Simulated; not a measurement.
A nudged elastic band was laid between two geometries of C2H6BBr + H2 (12 atoms, charge 0, multiplicity 1).

The calculation used RKS B3LYP/def2-SVP.

```json
{
 "movable images": "7",
 "climbing image": "yes",
 "spring": "5.0 eV/Å²",
 "optimiser": "quadratic models (default)",
 "start path": "through a guess of the saddle point",
 "force threshold": "0.03 eV/Å",
 "iteration limit": "60",
 "end points": "relaxed"
}
```

First end point:

```xyz
12
Properties=species:S:1:pos:R:3
B -0.191 0.286 0.500
Br 1.392 0.535 1.617
C -0.566 1.439 -0.492
C -1.051 -1.006 0.706
H 3.090 -1.114 -0.912
H 3.316 -1.477 -1.542
H -1.200 1.097 -1.327
H 0.305 1.982 -0.889
H -1.161 2.182 0.075
H -1.988 -0.706 1.217
H -0.578 -1.791 1.311
H -1.368 -1.429 -0.264
```

Last end point:

```xyz
12
Properties=species:S:1:pos:R:3
B -0.126 -0.136 -0.328
Br 3.420 -0.082 1.274
C -0.475 1.346 -0.686
C -0.988 -1.114 0.536
H 2.446 -0.380 0.262
H 0.906 -0.589 -0.805
H -0.650 1.400 -1.780
H 0.390 2.010 -0.510
H -1.359 1.758 -0.176
H -1.877 -0.668 1.009
H -0.367 -1.595 1.315
H -1.320 -1.951 -0.111
```

What changes between the two ends?

Bonds broken: B1–Br2, H5–H6. Bonds formed: B1–H6, Br2–H5. C2H6BBr + H2 becomes BrH + C2H7B.

What energy profile does the band end with?

It converged. The highest image is number 5 of 0 to 8, 25.4 kcal/mol above the first end and 10.8 kcal/mol above the last; the last end lies 14.6 kcal/mol above the first. A vibrational analysis at the climbing image gives one clearly imaginary mode, 583i cm⁻¹: a first-order saddle point. The orbitals stay closed-shell, which can raise the energy where a bond breaks towards radicals; this wasn't checked here.

```tsv
image	path coordinate (Å)	energy (kcal/mol)	B1–Br2 (Å)	H5–H6 (Å)	B1–H6 (Å)
0	0.00	0.0	1.95	0.76	4.42
1	0.85	0.1	1.95	0.76	3.93
2	1.70	0.3	1.95	0.76	3.40
3	2.55	1.6	1.96	0.76	2.70
4	3.40	10.3	2.03	0.77	1.93
5	4.25	25.4	2.43	1.05	1.31
6	5.12	16.3	3.16	1.74	1.23
7	6.00	14.9	3.64	1.93	1.22
8	6.88	14.6	3.89	1.89	1.22
```

What is the geometry of the highest image?


```xyz
12
Properties=species:S:1:pos:R:3:forces:R:3
B 0.218 -0.094 -0.095 -0.01 0.00 0.00
Br 1.891 0.405 1.590 0.00 0.00 0.01
C -0.213 1.289 -0.710 0.00 0.00 0.01
C -0.732 -1.179 0.533 0.00 0.00 0.01
H 1.688 -0.320 0.069 0.00 0.00 -0.01
H 1.178 -0.648 -0.792 0.00 0.00 -0.01
H -0.846 1.101 -1.598 0.00 0.00 0.00
H 0.628 1.924 -1.027 0.00 0.00 0.00
H -0.827 1.863 0.003 0.00 0.00 -0.01
H -1.379 -0.735 1.308 0.00 0.00 -0.01
H -0.206 -2.037 0.977 0.00 0.00 0.00
H -1.400 -1.568 -0.258 0.00 0.00 0.00
```

What are the harmonic wavenumbers there?

583i, 172, 190, 195, 217, 320, 553, 688, 776, 782, 861, 959, 979, 1032, 1179, 1313, 1351, 1356, 1425, 1436, 1438, 1451, 1499, 2137, 3014, 3017, 3088, 3090, 3127, 3127 cm⁻¹.

Run time: 3.7 min on 2 threads of Arm Neoverse V2, on a shared host, peak memory 0.27 GiB.
